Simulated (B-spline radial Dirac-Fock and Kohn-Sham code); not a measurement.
## Es³⁺ 6s: cross section and angular parameters

System: einsteinium as Es³⁺, configuration 1s2 2s2 2p6 3s2 3p6 3d10 4s2 4p6 4d10 4f14 5s2 5p6 5d10 5f10 6s2 6p6; threshold 93.25 eV (orbital energy of the model). Method: Dirac-Hartree-Slater photoionisation with a Latter tail; cross sections with all multipoles, angular parameters from the dipole term and its interference with E2. Computed with a radial B-spline solver.

For linearly polarised light dσ/dΩ = σ/(4π) [1 + β P₂(cos θ) + (δ + γ cos²θ) sin θ cos φ], with θ from the polarisation vector and φ the angle between the beam and the projection of the electron momentum on the plane normal to the polarisation.

| hν (eV) | σ (kb) | β | γ |
| --- | --- | --- | --- |
| 105 | 110 | -0.763 | 0.066 |
| 254 | 26.4 | 0.084 | 0.038 |
| 385 | 16.2 | 0.605 | 0.213 |
| 389 | 16.0 | 0.616 | 0.218 |
| 600 | 9.28 | 0.986 | 0.427 |
| 652 | ? | ? | ? |
| 1030 | 4.46 | 1.286 | 0.617 |
| 2000 | 1.66 | 1.507 | 0.707 |
| 2640 | 1.07 | 1.569 | 0.677 |
| 2830 | 0.956 | 1.582 | 0.661 |
| 2880 | 0.929 | 1.585 | 0.657 |
| 2890 | 0.924 | 1.586 | 0.656 |
| 3850 | 0.578 | 1.635 | 0.562 |
| 4000 | 0.543 | 1.641 | 0.546 |
| 4100 | 0.521 | 1.645 | 0.536 |
| 4830 | 0.397 | 1.670 | 0.460 |
| 5330 | 0.337 | 1.683 | 0.408 |
| 5414.7 | 0.328 | 1.685 | 0.399 |
| 6790 | 0.222 | 1.712 | 0.263 |
| 7270 | 0.197 | 1.719 | 0.220 |
| 8047.8 | 0.164 | 1.730 | 0.154 |
| 8430 | 0.151 | 1.734 | 0.125 |
| 8770 | 0.141 | 1.738 | 0.100 |
| 12000 | 0.0798 | 1.764 | -0.083 |

Q: Give the values at 652 eV.

A: σ = 8.33 kb, β = 1.043, γ = 0.460.
